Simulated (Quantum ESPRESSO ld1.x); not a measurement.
Species: Pa III. Configuration: [Rn] 5f2 6d1. Method: scalar-relativistic Kohn-Sham, LDA (Slater exchange, VWN5 correlation), spin-polarised, spherical densities, point nucleus; open shells are filled with parallel spins first; computed with ld1.x of Quantum ESPRESSO 7.5.

Normalised radial functions P(r) = r R(r), r in bohr:

r          6d down    7p up  7p down
0.0007595   0.0000   0.0005   0.0005
0.001237    0.0000   0.0012   0.0011
0.001999    0.0000   0.0025   0.0024
0.003257    0.0002   0.0054   0.0052
0.005264    0.0006   0.0113   0.0108
0.008575    0.0020   0.0226   0.0215
0.01386     0.0067   0.0407   0.0387
0.02258     0.0207   0.0612   0.0582
0.03678     0.0552   0.0605   0.0576
0.05944     0.1113   0.0028   0.0027
0.09682     0.1337  -0.0840  -0.0800
0.1565      0.0024  -0.0324  -0.0308
0.2549     -0.1894   0.1243   0.1183
0.4119     -0.0197  -0.0258  -0.0246
0.6711      0.3027  -0.1743  -0.1657
1.085       0.0165   0.1812   0.1725
1.767      -0.5517   0.2241   0.2164
2.855      -0.6214  -0.3430  -0.3211
4.651      -0.2720  -0.5383  -0.5378
7.517      -0.0379  -0.1738  -0.1943
12.25      -0.0008  -0.0094  -0.0123

6d down (empty): eigenvalue -13.617 eV, 3 radial nodes at r = 0.157, 0.422, 1.10 bohr, <r> = 2.82 bohr, 90 % of the charge inside 4.21 bohr. 7p up (empty): eigenvalue -10.245 eV, 5 radial nodes at r = 0.0603, 0.172, 0.395, 0.884, 2.19 bohr, <r> = 4.43 bohr, 90 % of the charge inside 6.28 bohr. 7p down (empty): eigenvalue -9.696 eV, 5 radial nodes at r = 0.0603, 0.172, 0.395, 0.884, 2.20 bohr, <r> = 4.57 bohr, 90 % of the charge inside 6.49 bohr.

Timing: the calculation behind this took 1 s on one thread (processor not recorded).
